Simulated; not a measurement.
Values are calculated unless marked as measured or tabulated.
U, 92 electrons, occupied as [Rn] 5f3 6d1 7s2. Level of theory: Dirac Kohn-Sham, BLYP, spin-unpolarised, spherical densities, finite nucleus; open shells fill j = l - 1/2 first; Fermi nuclear charge, rms radius 5.8571 fm (a radial shooting solver on a logarithmic mesh with Libxc functionals). Some entries of the table are withheld. Estimate them.

orbital,occ.,eigenvalue (Ry),<1/r> (bohr^-1)
1s1/2,2,-8500.427,122.4
2s1/2,2,-1587.668,30.96
2p1/2,2,-1532.674,30.95
2p3/2,4,-1251.349,22.79
3s1/2,2,-400.7169,11.27
3p1/2,2,-375.3243,11.19
3p3/2,4,-310.5127,9.030
3d3/2,4,-269.6456,8.934
3d5/2,6,-256.4902,8.498
4s1/2,2,-102.0190,4.831
4p1/2,2,-90.50546,4.725
4p3/2,4,-73.60860,3.982
4d3/2,4,-55.09565,3.802
4d5/2,6,-51.98709,3.649
4f5/2,6,(1),3.382
4f7/2,8,(2),3.325
5s1/2,2,-22.60529,2.143
5p1/2,2,-18.12502,2.032
5p3/2,4,-14.12709,1.757
5d3/2,4,-7.53739,1.533
5d5/2,6,-6.94505,1.476
6s1/2,2,-3.45452,0.9023
6p1/2,2,-2.16257,0.7970
6p3/2,4,-1.51348,0.6801
7s1/2,2,-0.29597,0.3069
5f5/2,3,-0.23094,0.9136
6d3/2,1,-0.17357,0.4074
5f7/2,0,-0.17087,0.8841
6d5/2,0,-0.13870,0.3793
7p1/2,0,-0.10532,(3)
7p3/2,0,-0.06620,(4)

Answer. 
(1) 4f5/2 eigenvalue (Ry): -27.65936
(2) 4f7/2 eigenvalue (Ry): -26.84971
(3) 7p1/2 <1/r> (bohr^-1): 0.2253
(4) 7p3/2 <1/r> (bohr^-1): 0.1875

The run behind this took 0.3 s of wall time on one thread (processor not recorded).
